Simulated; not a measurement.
Task: The mean radii <r> (bohr) of the occupied orbitals of an atom or ion are listed with their occupations. All-electron calculation, Dirac Kohn-Sham, relativistic LDA (MacDonald-Vosko exchange, VWN5 correlation), spin-unpolarised, spherical densities, finite nucleus; Fermi nuclear charge, rms radius of each element as measured or else 0.836 A^(1/3) + 0.57 fm. Program: a radial shooting solver on a logarithmic mesh with Libxc functionals.

orbital  occ.      <r>
1s1/2       2  0.01024
2s1/2       2  0.04198
2p1/2       2  0.03278
2p3/2       4  0.04572
3s1/2       2   0.1108
3p1/2       2   0.1026
3p3/2       4   0.1257
3d3/2       4   0.1071
3d5/2       6   0.1135
4s1/2       2   0.2379
4p1/2       2   0.2334
4p3/2       4   0.2758
4d3/2       4   0.2672
4d5/2       6   0.2786
4f5/2       6   0.2579
4f7/2       8   0.2633
5s1/2       2   0.4720
5p1/2       2   0.4804
5p3/2       4   0.5652
5d3/2       4   0.6002
5d5/2       6   0.6264
6s1/2       2   0.9798
6p1/2       2    1.051
5f5/2       6   0.7436
5f7/2       8   0.7620
6p3/2       4    1.286
6d3/2       4    1.701
7s1/2       2    2.417
6d5/2       2    1.823
7p1/2       1    2.904

Name the element and its charge.

Result: Z = 110, darmstadtium, charge +1: Ds+ in [Rn] 5f14 6d(3/2: 4, 5/2: 2) 7s2 7p(1/2: 1, 3/2: 0). The 1s radius gives Z: for a bare nucleus <r> = (2 gamma + 1)/(2Z) with gamma = sqrt(1 - (Z/c)^2), 0.009967 bohr for Z = 110, and screening makes it slightly larger (0.01024 here). The occupations add up to 109, and the charge is Z minus that.

The calculation behind this needed 0.16 s on one thread (processor not recorded).
